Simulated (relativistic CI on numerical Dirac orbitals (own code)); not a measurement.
Calculated at this level of theory: Dirac-Coulomb-Breit CI, separate exchange-only KLI orbitals for each configuration, a model potential for QED, unscaled Slater integrals (own radial code, finite nucleus).

The strongest absorption lines from the ground level of an ion, among the configurations computed and to levels below about 1070 eV (vacuum wavelength in Å, gf): 24.143 (0.2), 32.776 (1.2), 44.002 (3.7), 71.047 (3.2), 93.757 (0.037).

Problem. Which ion is it?
A. No³²⁺
B. No³⁴⁺
C. Hs⁴⁰⁺
D. Cm²⁸⁺

Solution. B. No³⁴⁺ has 68 electrons and the ground level 5s2 5p6 1S_0; the strongest line goes to 5s2 5p5 5d 1P°_1. The pattern of lines fixes the number of electrons, and along that sequence the line energies rise steadily with the charge (about as its square where n changes within one kind of shell, about linearly where n is kept but much faster in heavy ions where fine structure, which grows about as Z⁴, sets the gap, and irregularly where shells cross), which fixes Z. Configurations outside the model, such as inner-shell arrays, can give stronger lines. At this charge energies of transitions that change n are usually good to better than 1 %, and those within a shell (Δn = 0) to a few per cent.

LS names give the leading component of a level, which can be under half, so a name can repeat, a term be missing and a line seem to break the LS rules.

Cost: the calculation behind this took 2.3 s on one thread of AMD EPYC 7R43 (Zen 3). The host was shared with other jobs, which can slow a run.
